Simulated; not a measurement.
The gradient vanishes at this geometry of [SbH3F]− (point group C2v).

```xyz
5

Sb    -0.1916     0.0000     0.0000
F      1.9513     0.0000     0.0000
H      0.0847     1.6660     0.0000
H     -1.9291     0.0000     0.0000
H      0.0847    -1.6660     0.0000
```
Charge -1, spin multiplicity 1.

Q: Minimum or saddle, according to PBE-D3(BJ)/def2-TZVPD with def2 ECPs, restricted?

A: First-order saddle, 1005i cm⁻¹. Vibrational wavenumbers (cm⁻¹): 1005i, 341, 454, 479, 801, 890, 1770, 1901, 1968. The lowest imaginary mode moves mainly H3, H5, H4. Stepping along it and relaxing lowers the energy by 171.9 kJ/mol: the bonds are kept, in a shape that is four-coordinate with largest angles of 162° and 96°, trans F/H (that point against this one: H–Sb 1.73/1.87 against 1.69/1.74 Å; F–Sb 2.23 against 2.14 Å; sorted bond angles differing by up to 65°), and the point group is then Cs (minimum). The finite-difference Hessian keeps the D3 coordination weights fixed.
